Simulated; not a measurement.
Someone proposes this structure and relaxes it. C2H6Cl2Si (intended: SMILES ClCC[SiH2]Cl), torsions set: Cl1-C2-C3-Si4 = -60 deg, C2-C3-Si4-Cl5 = 180 deg.

```xyz
11

Cl    -2.2026     0.5340     0.5865
C     -0.5243     1.1027     0.7660
C      0.3359     0.5536    -0.3671
Si     0.3412    -1.3206    -0.3592
Cl     1.5311    -2.0368    -1.9270
H     -0.1365     0.7550     1.7472
H     -0.5223     2.2135     0.7459
H      1.3816     0.9090    -0.2506
H     -0.0576     0.9039    -1.3448
H     -1.0340    -1.8167    -0.5169
H      0.8875    -1.7974     0.9199
```
Charge 0, spin multiplicity 1.

The numbers are results of PBE0/def2-TZVP, restricted, not measurements.

After 14 energy evaluations the energy has fallen by 2.72 kcal/mol and the intended bonds are there. The end point (C1): minimum. The set torsions now read -55, -158°.

Final geometry:
Bond lengths (Å): Cl1–C2 1.792, C2–C3 1.513, C2–H6 1.090, C2–H7 1.089, C3–Si4 1.879, C3–H8 1.096, C3–H9 1.094, Si4–Cl5 2.064, Si4–H10 1.478, Si4–H11 1.483; angles (°): Cl1–C2–C3 111.4, Cl1–C2–H6 106.0, Cl1–C2–H7 106.2, C3–C2–H6 111.7, C3–C2–H7 112.3, H6–C2–H7 108.8, C2–C3–Si4 113.9, C2–C3–H8 108.7, C2–C3–H9 110.5, Si4–C3–H8 107.7, Si4–C3–H9 108.9, H8–C3–H9 106.8, C3–Si4–Cl5 107.8, C3–Si4–H10 113.3, C3–Si4–H11 110.3, Cl5–Si4–H10 106.8, Cl5–Si4–H11 107.6, H10–Si4–H11 110.8.

Another start of this set ends 0.71 kcal/mol lower at this level (same bonds; that end against this one: another conformation, Cl–C–C–Si torsions 179° against 55°; C1). Bonds are judged by distance (1.2 times the sum of covalent radii, 1.32 for bridging hydrogen, 1.5 where pieces are held stiffly; atoms across a flat four-ring of two O, N, S or halogen bridges, and doubly bridged s-block atoms, are not joined).
